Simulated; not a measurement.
Compare A (`CN[C](O)(F)[GaH2]`) with its isomer B (`C[N](C)[Ga]([OH])[F]`).

Calculated with an electronic-structure code (gas phase, PBE0-D4/def2-TZVP geometries, no zero-point term in ΔE). CBS: MP2 limit from def2 TZ/QZ plus the TZ coupled-cluster correction, frozen cores. Functionals use def2-TZVPP. B3LYP here is the variant with VWN-RPA as its local correlation; programs differ in this. For Ga outer-core shells are correlated without core-valence functions, which leaves a few kJ/mol of doubt a bond. Scalar relativity is left out up to krypton. One conformer a species, not always the lowest.

Task: Which is lower in electronic energy at CCSD(T)/CBS, and by how much? (Best estimate.)

Result: the program gave: B, by 78.7 kcal/mol.

Task: Give E(B) − E(A) in kcal/mol with CCSD/def2-TZVPP, MP2/def2-TZVPP, HF/def2-TZVPP, B3LYP-D4, CCSD(T)/def2-TZVPP, PBE-D4, ωB97M-V. (An estimate is asked.)

Result: the program gave: CCSD/def2-TZVPP -79.3, MP2/def2-TZVPP -84.1, HF/def2-TZVPP -78.6, B3LYP-D4 -74.5, CCSD(T)/def2-TZVPP -78.9, PBE-D4 -70.5, ωB97M-V -72.4. None reverses the order clearly.

Largest T1 diagnostic: 0.013.

From PBE to PBE0 (25 % exact exchange), in def2-TZVPP and without D4, E(B) − E(A) moves by −1.6 kcal/mol.

Wall-clock times of runs on species here (13 atoms): PBE-D4/def2-TZVPP single point (2 runs), 2.4 to 6.5 s each; PBE0-D4/def2-TZVP vibrational analysis, 2.5 min. They ran on one NVIDIA H100 GPU, with 2 threads of AMD EPYC 7R13. The hosts and some GPUs were shared, so the times are rough. The program was a development build.
